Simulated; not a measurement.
Program: an electronic-structure code. Geometries: PBE0-D4/def2-TZVP. ΔE: electronic, gas phase. CBS: MP2 limit from def2 TZ/QZ plus the TZ coupled-cluster correction, frozen cores. This one scheme is used for every species. Functionals use def2-TZVPP. Each species was taken in one conformer, which may not be the lowest.

Consider the cleavage of the Si–B bond: `CB[Si](F)(F)F` + `F[Si](F)(F)S` → `F[Si](F)(F)S[Si](F)(F)F` + `BC`.

`CB[Si](F)(F)F`:

Cartesian coordinates in Å:
```
C -1.210 -0.996 -0.181
B -0.054 -0.375 0.630
Si 1.184 1.014 -0.128
F 0.893 1.359 -1.648
F 2.695 0.540 -0.061
F 1.089 2.384 0.662
H -1.104 -0.977 -1.267
H -1.538 -1.979 0.160
H -2.048 -0.309 0.049
H 0.093 -0.662 1.784
```

`F[Si](F)(F)S`:

Cartesian coordinates in Å:
```
F -0.226 1.912 0.174
Si -0.130 0.396 -0.225
F 0.830 0.263 -1.465
F -1.546 -0.083 -0.717
S 0.550 -0.657 1.446
H 0.523 -1.830 0.787
```

`F[Si](F)(F)S[Si](F)(F)F`:

Cartesian coordinates in Å:
```
F 1.844 0.962 1.284
Si 1.438 0.657 -0.199
F 1.700 -0.868 -0.466
F 2.355 1.514 -1.140
S -0.554 1.190 -0.612
Si -1.495 -0.535 0.137
F -1.496 -1.712 -0.899
F -2.985 -0.158 0.444
F -0.806 -1.050 1.451
```

`BC`:

Cartesian coordinates in Å:
```
B -0.535 -0.644 -0.266
C 0.405 0.521 0.129
H -1.723 -0.552 -0.129
H -0.092 -1.688 -0.655
H -0.045 1.514 0.092
H 0.615 0.327 1.197
H 1.376 0.523 -0.368
```

```csv
level,ΔE (kcal/mol)
revPBE-D4,-15.6
CAM-B3LYP-D4,-15.3
revPBE,-12.4
r2SCAN0,-16.8
BHLYP,-14.9
LC-ωPBE,-14.2
CCSD/def2-SVP,-12.5
CCSD(T)/def2-TZVPP,-15.5
```

(1) What does CCSD(T)/CBS give? (Estimate.)

Largest T1 diagnostic among the species: 0.012.

## Answers

(1) The program gave: -16.1 kcal/mol. The listed levels differ from it by 0.5, 0.8, 3.7, -0.7, 1.2, 1.9, 3.6, 0.6 kcal/mol.

From BLYP to BHLYP (50 % exact exchange), in def2-TZVPP and without D4, ΔE moves by −2.8 kcal/mol. Leaving LDA and LC-ωPBE aside and taking each functional with its dispersion term where it has one, the values, not all of them listed here, spread over 3.0 kcal/mol, from BHLYP-D4 to PBE-D4. The D4 term adds −2.4 kcal/mol with B3LYP and −1.3 kcal/mol with PBE0; it sums over pairs of atoms, weighted by their polarisabilities, and B3LYP, whose exchange is more repulsive, gets the larger term.

B3LYP here is the variant with VWN-RPA as its local correlation; programs differ in this.

CCSD(T)/CBS has its own doubt, a few kJ/mol and more with outer-core shells, so smaller differences from it don't rank the levels.

Wall times of runs on species here (6 to 10 atoms): revPBE-D4/def2-TZVPP single point (4 runs), 1.2 to 2.9 s each on 2 to 4 threads, plus one NVIDIA H100 GPU for one of the runs; PBE0-D4/def2-TZVPP single point (4 runs), 1.3 to 7.5 s each on 2 to 4 threads, plus one NVIDIA H100 GPU for one of the runs; B3LYP-D4/def2-TZVPP single point (4 runs), 2.4 to 11 s each on 2 to 4 threads, plus one NVIDIA H100 GPU for one of the runs; PBE0-D4/def2-TZVP vibrational analysis (4 runs), 38 s to 2.2 min each on 2 to 4 threads, plus one NVIDIA H100 GPU for one of the runs. The processor wasn't recorded. Some GPUs were shared, so the times are rough. The program was a development build.
